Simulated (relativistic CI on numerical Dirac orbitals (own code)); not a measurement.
Slater and spin-orbit integrals, Hs102+

Method of calculation: Dirac-Coulomb-Breit CI, KLI orbitals optimised for each configuration, QED by a radiative potential, unscaled Slater integrals (own radial code, finite nucleus).

Slater integrals F^k, G^k are unscaled and averaged over j, outside the closed core 1s2; ζ comes from projecting the Hamiltonian with its Breit term on Σ l·s of the shell.

- 2s²2p²: F^2(2p,2p) = 2.1866e+06, ζ(2p) = 4.988e+07 cm⁻¹; <r>(2p) = 0.04077, <r^2>(2p) = 0.002089 (bohr units).
- 2s2p³: F^2(2p,2p) = 2.1861e+06, G^1(2s,2p) = 2.5158e+06, ζ(2p) = 4.9878e+07 cm⁻¹; <r>(2s) = 0.0421, <r^2>(2s) = 0.002172, <r>(2p) = 0.04078, <r^2>(2p) = 0.00209 (bohr units).
- 2p⁴: F^2(2p,2p) = 2.1847e+06, ζ(2p) = 4.9878e+07 cm⁻¹; <r>(2p) = 0.04081, <r^2>(2p) = 0.002093 (bohr units).

Averages of the first 10 configurations, taken without configuration mixing, which lowers the lowest level and can move excited configurations by several eV; other configurations of the list can lie among them:

| Configuration | Parity | States | Average energy above the lowest level (eV) |
| --- | --- | --- | --- |
| 2s²2p² | even | 15 | 12282.9 |
| 2s2p³ | odd | 40 | 19017.0 |
| 2p⁴ | even | 15 | 25860.1 |
| 2s²2p3s | odd | 12 | 33599.6 |
| 2s²2p3p | even | 36 | 35594.8 |
| 2s²2p3d | odd | 60 | 36963.3 |
| 2p³3s | odd | 40 | 47103.0 |
| 2p³3p | even | 120 | 49070.6 |
| 2s2p²3s | even | 60 | 40296.6 |
| 2p³3d | odd | 200 | 50442.9 |

Timing: the calculation behind this needed 1.7 s of wall time on one thread (processor not recorded).
